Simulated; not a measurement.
Reactions of CH$_{4}$O$_{2}$Si (`CO[Si]O`).

Computed with an electronic-structure code on PBE0-D4/def2-TZVP structures; ΔE is electronic, products minus reactants. CCSD(T)/CBS adds triple-zeta CCSD(T) − MP2 to the extrapolated MP2 energy (def2 sets, frozen cores). This one scheme is used for every species. DFT in def2-TZVPP. def2 core potentials past Kr. For Sn outer-core shells are correlated without core-valence functions, which leaves a few kJ/mol of doubt a bond. One conformer a species, not always the lowest.

```
                                                   reaction  r2SCAN-D4 (eV)  MP2/CBS(def2) (eV)  CCSD(T)/CBS(def2) (eV)
    `CO[Si]O` + `C[O][Sn][S]C` → `CS[Si]O` + `C[O][Sn][O]C`            0.65                0.67                    0.68
`CO[Si]O` + `[SiH3]O[SiH2]S` → `CS[SiH2]O[SiH3]` + `O[Si]O`           -0.44               -0.54                   -0.47
        `CO[Si]O` + `C[SiH](O)S` → `CO[SiH](C)S` + `O[Si]O`            0.01                0.00                    0.00
              `CO[Si]O` + `CBN(C)C` → `CN(C)[Si]O` + `CBOC`            0.39                0.43                    0.43
                          `CO[Si]O` + H₂ → `O[SiH]` + CH₃OH            1.62                1.65                    1.53
                         `CO[Si]O` + H₂O → `O[Si]O` + CH₃OH            0.01                0.05                    0.04
```

Largest T1 diagnostic: 0.017, for `C[O][Sn][O]C`.

Wall times of runs on species here: PBE0-D4/def2-TZVP vibrational analysis (12 runs), 0.15 s to 2.7 min each. They ran on 2 to 4 threads of various Arm Neoverse and Intel Xeon processors (where recorded), plus one NVIDIA H100 GPU for one of the runs. Some shared hosts and GPUs; development build.
